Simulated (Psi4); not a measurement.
H₂Al₂Br₄, singlet, geometry from GFN2-xTB (such geometries of metal compounds can be far from the true shape), with bond 4-1 at 1.6 times its length; B3LYP/pcseg-1 in Psi4 1.11.

Here is a job for Psi4.
```
memory 2 GB

molecule mol {
0 1
Al    1.338832   -0.003249    0.005121
Al   -1.338832    0.003249   -0.005121
H     0.002894    1.187589   -0.003176
Br    2.691214    0.002260    3.297220
Br    2.199759   -0.010831   -2.045915
H    -0.002894   -1.187589    0.003176
Br   -2.199759    0.010831    2.045915
Br   -2.184071   -0.000194   -2.062683
}

set {
  basis pcseg-1
  reference rks
  guess sapgau
}

energy('b3lyp')
print_variables()
```

Output, abridged:

```
   => Loading Basis Set <=

    Name: PCSEG-1
    Role: ORBITAL
    Keyword: BASIS

         ---------------------------------------------------------
                                   SCF
               by Justin Turney, Rob Parrish, Andy Simmonett
                          and Daniel G. A. Smith
                              RKS Reference
         ---------------------------------------------------------

  ==> Geometry <==

    Molecular point group: c1
    Full point group: C1

    Geometry (in Angstrom), charge = 0, multiplicity = 1:

       Center              X                  Y                   Z               Mass
    ------------   -----------------  -----------------  -----------------  -----------------
         AL           1.231142887236    -0.003687704087    -0.257026351347    26.981538530000
         AL          -1.446521112764     0.002810295913    -0.267268351347    26.981538530000
         H           -0.104795112764     1.187150295913    -0.265323351347     1.007825032230
         BR           2.583524887236     0.001821295913     3.035072648653    78.918337600000
         BR           2.092069887236    -0.011269704087    -2.308062351347    78.918337600000
         H           -0.110583112764    -1.188027704087    -0.258971351347     1.007825032230
         BR          -2.307448112764     0.010392295913     1.783767648653    78.918337600000
         BR          -2.291760112764    -0.000632704087    -2.324830351347    78.918337600000

  Running in c1 symmetry.

  Rotational constants: A =      0.01136  B =      0.00782  C =      0.00464 [cm^-1]
  Rotational constants: A =    340.59065  B =    234.51937  C =    139.10401 [MHz]
  Nuclear repulsion = 1459.418731341494777

  Charge       = 0
  Multiplicity = 1
  Electrons    = 168
  Nalpha       = 84
  Nbeta        = 84

  ==> Algorithm <==

  SCF Algorithm Type is DF.
  DIIS enabled.
  MOM disabled.
  Fractional occupation disabled.
  Guess Type is SAPGAU.
  Energy threshold   = 1.00e-06
  Density threshold  = 1.00e-06
  Integral threshold = 1.00e-12

  ==> Primary Basis <==

  Basis Set: PCSEG-1
    Blend: PCSEG-1
    Number of shells: 66
    Number of basis functions: 154
    Number of Cartesian functions: 164
    Spherical Harmonics?: true
    Max angular momentum: 2

  ==> DFT Potential <==

   => LibXC <=

    Version 7.1.2
    S. Lehtola, C. Steigemann, M. J. T. Oliveira, and M. A. L. Marques,  SoftwareX 7, 1–5 (2018) (10.1016/j.softx.2017.11.002)

[...]
   @DF-RKS iter   5: -10781.82496014855860   -3.94499e-02   3.22587e-04 ADIIS/DIIS
   @DF-RKS iter   6: -10781.82675708189890   -1.79693e-03   1.12560e-04 ADIIS/DIIS
   @DF-RKS iter   7: -10781.82701542233372   -2.58340e-04   4.77923e-05 DIIS
   @DF-RKS iter   8: -10781.82706353086542   -4.81085e-05   1.32267e-05 DIIS
   @DF-RKS iter   9: -10781.82706735273314   -3.82187e-06   2.72497e-06 DIIS
   @DF-RKS iter  10: -10781.82706747890370   -1.26171e-07   9.14340e-07 DIIS
  Energy and wave function converged.

  ==> Post-Iterations <==

   Electrons on quadrature grid:
      Ntotal   =  168.0000093305 ; deviation = 9.330e-06

    Orbital Energies [Eh]
    ---------------------

    Doubly Occupied:

[...]
    Virtual:

[...]
     154A      2.178015

    Final Occupation by Irrep:
              A
    DOCC [    84 ]
    NA   [    84 ]
    NB   [    84 ]

  @DF-RKS Final Energy: -10781.82706747890370

   => Energetics <=

    Nuclear Repulsion Energy =           1459.4187313414947766
    One-Electron Energy =              -17917.7504705541832664
    Two-Electron Energy =                6001.0089597566720840
    DFT Exchange-Correlation Energy =    -324.5042880228885451
    Empirical Dispersion Energy =           0.0000000000000000
    VV10 Nonlocal Energy =                  0.0000000000000000
    Total Energy =                     -10781.8270674789037002

Computation Completed

Properties will be evaluated at   0.000000,   0.000000,   0.000000 [a0]

Properties computed using the SCF density matrix

 Multipole Moments:

 ------------------------------------------------------------------------------------
     Multipole            Electronic (a.u.)      Nuclear  (a.u.)        Total (a.u.)
 ------------------------------------------------------------------------------------

 L = 1.  Multiply by 2.5417464519 to convert [e a0] to [Debye]
 Dipole X            :         -0.2519975           -0.6458440           -0.8978415
 Dipole Y            :          0.0004849           -0.0026310           -0.0021462
 Dipole Z            :         -0.0484052           -1.5721766           -1.6205818
 Magnitude           :                                                    1.8526763

 ------------------------------------------------------------------------------------

  Variable Map:
  ----------------------------------------------------------------------------
[...]
  Array Variable Map:
  ----------------------------------------------------------------------------
[...]
[...]
```
